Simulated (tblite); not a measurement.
All values are computed: GFN2-xTB (tblite) harmonic vibrations without scaling, gas phase. This tight-binding method is rough: wavenumbers can miss measured ones by several per cent, in bad cases by 10 to 20. Modes of hydrogen on phosphorus can be 10 to 20 % off. One conformer each. Open shells enter through the occupations alone, without spin polarisation, and single modes of such species can be off by tens of per cent. Thermal functions are those of the rigid rotor and harmonic oscillator, without mixing of conformers.

Question: Order these by their zero-point energy, highest first (kcal/mol).
A. `C[P@+]12CC[C@H](CC1)C2`
B. `[CH2]OCCOCF` [radical]
C. `[C](=[N-])/C(F)=C1\C(=CO1)F` [radical]
D. `C=C=CCS(C)(=O)=O`
E. `C#CC[P@@H+](C)CCC`
F. `[C@@H](OC[CH2])(F)OC` [radical]

Answer: A (121.0), E (115.8), D (74.0), B (72.6), F (71.3), C (28.7).

| SMILES | atoms | mass (u) | symmetry number | modes under 300 cm⁻¹ | ZPE (kcal/mol) | S translation (cal/(mol K)) | S rotation | S vibration | S spin | S | Cp |
| --- | --- | --- | --- | --- | --- | --- | --- | --- | --- | --- | --- |
| C[P@+]12CC[C@H](CC1)C2 | 22 | 129.08 | 1 | 5 | 121.0 | 38.5 | 27.1 | 11.7 | 0.0 | 77.3 | 24.3 |
| C#CC[P@@H+](C)CCC | 22 | 129.08 | 1 | 11 | 115.8 | 38.5 | 28.3 | 23.5 | 0.0 | 90.3 | 32.4 |
| C=C=CCS(C)(=O)=O | 16 | 132.02 | 1 | 7 | 74.0 | 38.6 | 27.7 | 19.8 | 0.0 | 86.1 | 28.2 |
| [CH2]OCCOCF | 15 | 107.05 | 1 | 6 | 72.6 | 38.0 | 27.0 | 16.8 | 1.4 | 83.2 | 23.9 |
| [CH2]CO[C@H](F)OC | 15 | 107.05 | 1 | 6 | 71.3 | 38.0 | 26.4 | 17.3 | 1.4 | 83.1 | 25.0 |
| [N-]=[C]/C(F)=C1/OC=C1F | 10 | 129.00 | 1 | 7 | 28.7 | 38.5 | 27.9 | 16.9 | 1.4 | 84.7 | 25.6 |

Entropies and Cp are for 200 K and 1 bar.

Cost: 5 of the runs behind this (GFN2-xTB harmonic vibrations; inputs of 10 to 22 atoms) needed 0.26 to 0.75 s of wall time each (median 0.53 s), on one thread of various Arm Neoverse and Intel Xeon processors. The hosts were shared, so the times are rough.
